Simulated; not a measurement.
Computed with an electronic-structure code on PBE0-D4/def2-TZVP structures; ΔE is electronic, products minus reactants. CCSD(T)/CBS is the MP2 limit (def2-TZVPP, def2-QZVPP) plus CCSD(T) − MP2 in def2-TZVPP, frozen cores. This one scheme is used for every species. Functionals use def2-TZVPP. HSE06 is defined as in plane-wave codes. For Ga, Se outer-core shells are correlated without core-valence functions, which leaves a few kJ/mol of doubt a bond. Scalar relativity is left out up to krypton. One conformer a species, not always the lowest.

Consider the ligand exchange at the Se–Ga bond: `C[Se][Ga]([F])[F]` + PH₃ → `C[Se]P` + `[F][GaH][F]`.

```tsv
level	ΔE (kJ/mol)
BLYP-D4	71.7
r2SCAN-D4	74.9
HSE06-D4	72.4
ωB97X-V	73.1
B2PLYP	75.7
BHLYP	76.9
HF/def2-TZVPP	80.8
HF/CBS(def2)	78.1
```

**Question.** What does CCSD(T)/CBS give? (Estimate.)

**Answer.** Computed: +76.0 kJ/mol. The listed levels differ from it by -4.3, -1.1, -3.6, -2.9, -0.3, 0.9, 4.8, 2.1 kJ/mol.

Largest T1 diagnostic among the species: 0.015.

At CCSD(T), def2-SVP lies +15.1 kJ/mol from the extrapolated value and def2-TZVPP +3.6 kJ/mol. From BLYP to BHLYP (50 % exact exchange), in def2-TZVPP and without D4, ΔE moves by +4.6 kJ/mol. Leaving LDA and LC-ωPBE aside and taking each functional with its dispersion term where it has one, the values, not all of them listed here, spread over 11.4 kJ/mol, from revPBE-D4 to BHLYP-D4.

CCSD(T)/CBS has its own doubt, a few kJ/mol and more with outer-core shells, so smaller differences from it don't rank the levels.

Wall times of runs on species here (4 to 8 atoms): revPBE-D4/def2-TZVPP single point (4 runs), 0.55 to 2.6 s each; CCSD(T)/def2-SVP single point (4 runs), 0.2 to 17 s each; PBE0-D4/def2-TZVP relaxation (4 runs), 2.5 to 43 s each; PBE0-D4/def2-TZVP vibrational analysis (4 runs), 8.5 s to 3 min each. They ran on 2 to 4 threads of Arm Neoverse V1 or Arm Neoverse V2 (where recorded). Some hosts were shared with other jobs. The program was a development build.
